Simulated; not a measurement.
Results of a calculation; reference values are marked as such.
Ionisation ladder of mendelevium, from Md XXIII to Md XLIV. Each ion is in the ground configuration listed by NIST, and IE = E(next ion) - E(this ion). Code: a radial shooting solver on a logarithmic mesh with Libxc functionals. Model: Dirac Kohn-Sham, relativistic LDA (MacDonald-Vosko exchange, VWN5 correlation), spin-unpolarised, spherical densities, finite nucleus; open shells fill j = l - 1/2 first; Fermi nuclear charge, rms radius 5.89 fm (estimated from 0.836 A^(1/3) + 0.57 fm).

species              configuration  E (hartree)  IE, Delta-SCF (eV)  <r> HOMO (bohr)  IE, NIST (eV)    kind  error (eV)
Md XXIII        [Xe] 4f14 5d10 6s1  -35533.8232              491.17            0.986            486  theory        +5.2
Md XXIV             [Xe] 4f14 5d10  -35515.7732              658.61            0.677            659  theory        -0.4
Md XXV               [Xe] 4f14 5d9  -35491.5696              692.02            0.671            690  theory        +2.0
Md XXVI              [Xe] 4f14 5d8  -35466.1383              725.82            0.666            723  theory        +2.8
Md XXVII             [Xe] 4f14 5d7  -35439.4647              760.01            0.660            760  theory        0.0
Md XXVIII            [Xe] 4f14 5d6  -35411.5350              794.56            0.655            794  theory        +0.6
Md XXIX              [Xe] 4f14 5d5  -35382.3353              829.49            0.650            828  theory        +1.5
Md XXX               [Xe] 4f14 5d4  -35351.8522              886.24            0.628            885  theory        +1.2
Md XXXI              [Xe] 4f14 5d3  -35319.2834              922.73            0.624            920  theory        +2.7
Md XXXII             [Xe] 4f14 5d2  -35285.3736              959.57            0.619            958  theory        +1.6
Md XXXIII            [Xe] 4f14 5d1  -35250.1099              996.74            0.614            994  theory        +2.7
Md XXXIV                 [Xe] 4f14  -35213.4802              1164.2            0.591           1160  theory        +4.2
Md XXXV     [Kr] 4d10 4f14 5s2 5p5  -35170.6970              1203.1            0.588           1210  theory        -6.9
Md XXXVI    [Kr] 4d10 4f14 5s2 5p4  -35126.4847              1242.2            0.584           1250  theory        -7.8
Md XXXVII   [Kr] 4d10 4f14 5s2 5p3  -35080.8360              1281.4            0.581           1290  theory        -8.6
Md XXXVIII  [Kr] 4d10 4f14 5s2 5p2  -35033.7452              1457.8            0.524           1430  theory       +27.8
Md XXXIX    [Kr] 4d10 4f14 5s2 5p1  -34980.1712              1501.6            0.521           1480  theory       +21.6
Md XL           [Kr] 4d10 4f14 5s2  -34924.9883              1631.0            0.512           1620  theory       +11.0
Md XLI          [Kr] 4d10 4f14 5s1  -34865.0514              1675.3            0.509           1660  theory       +15.3
Md XLII             [Kr] 4d10 4f14  -34803.4852              1992.1            0.288           1840  theory      +152.1
Md XLIII            [Kr] 4d10 4f13  -34730.2764              2068.5            0.286           1930  theory      +138.5
Md XLIV             [Kr] 4d10 4f12  -34654.2586              2146.0            0.283           2020  theory      +126.0

Reference values: NIST Atomic Spectra Database (exp. = measured, semi-emp. = semi-empirical, theory = theoretical value adopted there). The ionisation energy per charge of the ion left behind rises most, in proportion, at Md XXIV ([Xe] 4f14 5d10), from 21.355 to 27.442 eV. Spin polarisation and multiplet splitting are left out, so open shells lie too high by an amount that depends on their filling.

Beside tabulated values, note that spin-unpolarised runs miss the spin-polarisation part of the exchange energy of open shells.

Run times: 23 timed runs behind this needed 0.1 to 0.15 s of wall time each (median 0.13 s), on one thread (processor not recorded).
